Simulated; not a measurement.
Reactions of CH6AlClOSi (`[CH3][Al]([Cl])[O][SiH3]`).

Isolated molecules relaxed with PBE0-D4/def2-TZVP; ΔE leaves out vibrations. CCSD(T)/CBS is the MP2 limit (def2-TZVPP, def2-QZVPP) plus CCSD(T) − MP2 in def2-TZVPP, frozen cores. This one scheme is used for every species, atoms too. DFT in def2-TZVPP. No spin–orbit coupling; open shells (•) take unrestricted orbitals. Spin–orbit coupling would lower the free atoms: a little for Cl. Bonds to Ga are less sure, by a few kJ/mol each and by 10 to 20 or more in all where they break to atoms, as the def2 sets lack core-valence functions. Scalar relativity is left out up to krypton. One conformer a species, not always the lowest.

```json
{"reaction": "`[CH3][Al]([Cl])[O][SiH3]` + CH₃SH → `C[S][Al]([CH3])[Cl]` + `O[SiH3]`", "ωB97X-V (kJ/mol)": "53", "HF/CBS(def2) (kJ/mol)": "74", "PBE0-D4 (kJ/mol)": "43", "CCSD(T)/CBS(def2) (kJ/mol)": "51"}
{"reaction": "`[CH3][Al]([Cl])[O][SiH3]` + H₂O → `[CH3][Al]([OH])[O][SiH3]` + HCl", "ωB97X-V (kJ/mol)": "28", "HF/CBS(def2) (kJ/mol)": "31", "PBE0-D4 (kJ/mol)": "33", "CCSD(T)/CBS(def2) (kJ/mol)": "31"}
{"reaction": "`[CH3][Al]([Cl])[O][SiH3]` + `O=C/C=C\\O` → `[CH3][Al-]1([Cl])[O]C=CC=[O+]1` + `O[SiH3]`", "ωB97X-V (kJ/mol)": "-102", "HF/CBS(def2) (kJ/mol)": "-115", "PBE0-D4 (kJ/mol)": "-100", "CCSD(T)/CBS(def2) (kJ/mol)": "-100"}
{"reaction": "`[CH3][Al]([Cl])[O][SiH3]` + `[GaH3]` → `[SiH3][O][Al]([Cl])[GaH2]` + CH₄", "ωB97X-V (kJ/mol)": "-29", "HF/CBS(def2) (kJ/mol)": "-28", "PBE0-D4 (kJ/mol)": "-38", "CCSD(T)/CBS(def2) (kJ/mol)": "-34"}
{"reaction": "`[CH3][Al]([Cl])[O][SiH3]` + H₂ → `[CH3][AlH][Cl]` + `O[SiH3]`", "ωB97X-V (kJ/mol)": "143", "HF/CBS(def2) (kJ/mol)": "141", "PBE0-D4 (kJ/mol)": "140", "CCSD(T)/CBS(def2) (kJ/mol)": "149"}
{"reaction": "`[CH3][Al]([Cl])[O][SiH3]` + NH₃ → `[CH3][Al]([NH2])[Cl]` + `O[SiH3]`", "ωB97X-V (kJ/mol)": "68", "HF/CBS(def2) (kJ/mol)": "77", "PBE0-D4 (kJ/mol)": "66", "CCSD(T)/CBS(def2) (kJ/mol)": "69"}
{"reaction": "`[CH3][Al]([Cl])[O][SiH3]` + SiH₄ → `[CH3][Al]([SiH3])[O][SiH3]` + HCl", "ωB97X-V (kJ/mol)": "167", "HF/CBS(def2) (kJ/mol)": "190", "PBE0-D4 (kJ/mol)": "155", "CCSD(T)/CBS(def2) (kJ/mol)": "167"}
{"reaction": "`[CH3][Al]([Cl])[O][SiH3]` + H₂S → `[SiH3][O][Al]([SH])[Cl]` + CH₄", "ωB97X-V (kJ/mol)": "-108", "HF/CBS(def2) (kJ/mol)": "-114", "PBE0-D4 (kJ/mol)": "-110", "CCSD(T)/CBS(def2) (kJ/mol)": "-110"}
{"reaction": "`[CH3][Al]([Cl])[O][SiH3]` → `[CH3][Al][O][SiH3]`• + Cl•", "ωB97X-V (kJ/mol)": "515", "HF/CBS(def2) (kJ/mol)": "404", "PBE0-D4 (kJ/mol)": "500", "CCSD(T)/CBS(def2) (kJ/mol)": "518"}
```

Largest T1 diagnostic: 0.018, for `O=C/C=C\O`.

Wall times of runs on species here (2 to 14 atoms): PBE0-D4/def2-TZVPP single point (21 runs), 0.05 to 4.7 s each on 2 to 4 threads, plus one NVIDIA H100 GPU for one of the runs; CCSD(T)/def2-QZVPP single point (9 runs), 0.15 to 29 s each on 2 to 4 threads; CCSD(T)/def2-TZVPP single point (21 runs), 0.1 s to 8.2 min each on 2 to 4 threads, plus one NVIDIA H100 GPU for one of the runs; PBE0-D4/def2-TZVP vibrational analysis (21 runs), 0.15 s to 3.7 min each on 2 to 4 threads, plus one NVIDIA H100 GPU for one of the runs. They ran on various AMD EPYC and Intel Xeon processors (where recorded). Some hosts and some GPUs were shared, so the times are rough. The program was a development build.
